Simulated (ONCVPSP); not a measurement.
Transferability test, ONCV potential for molybdenum

| Quantity | Value |
| --- | --- |
| Element | Mo |
| Generator | ONCVPSP 4.0.1 |
| Type | optimised norm-conserving Vanderbilt (ONCV) |
| Functional | LDA (Perdew-Wang 92) |
| Relativity | scalar-relativistic |
| Frozen core | [Ar] 3d10 4s2 |
| Valence charge | 12 |
| Reference configuration | 4p6 4d5 5s0.75 5p0.25 |
| Partial waves | 5s: rc 2.25 bohr, ncon 3, nbas 8, qcut 2.4 1/bohr, 1 projector; 4p+5p: rc 2.20 bohr, ncon 5, nbas 9, qcut 7.7 1/bohr, 2 projectors; 4d: rc 2.30 bohr, ncon 5, nbas 9, qcut 7.7 1/bohr, 2 projectors, debl 1.2 Ha |
| Local potential | polynomial inside 2.15 bohr (lpopt 5, dvloc0 0 Ha) |
| Core correction | Teter function, fcfact 5.25, rcfact 1.05 |

Energies are relative to the spin-unpolarised reference configuration 4p6 4d5 5s0.75 5p0.25; without spin polarisation the order of configurations can differ from experiment. Not all tests gave a result: 1 of 4 tests not solved or not reliable.

```json
{"valence configuration": "4p6 4d5 5s1 5p0", "charge": "0", "ΔE all-electron (eV)": "-0.793", "error AE − PS (meV)": "0.0"}
{"valence configuration": "4p6 4d5 5s0 5p0", "charge": "+1", "ΔE all-electron (eV)": "6.385", "error AE − PS (meV)": "-7.0"}
{"valence configuration": "4p6 4d5 5s0.5 5p0", "charge": "+0.5", "ΔE all-electron (eV)": "2.066", "error AE − PS (meV)": "-1.2"}
```

Levels in the configuration 4p6 4d5 5s0 5p0:

```csv
level,all-electron (eV),pseudo (eV)
4p,-45.461,-45.411
4d,-10.659,-10.649
```

Note: ghosts flagged at negative energy: s at -14.5 eV; no localised positive-energy state flagged. A true bound ghost makes a file unfit for plane-wave use.

The ONCVPSP run behind this took 3.5 s (wall time) on one thread (processor not recorded).
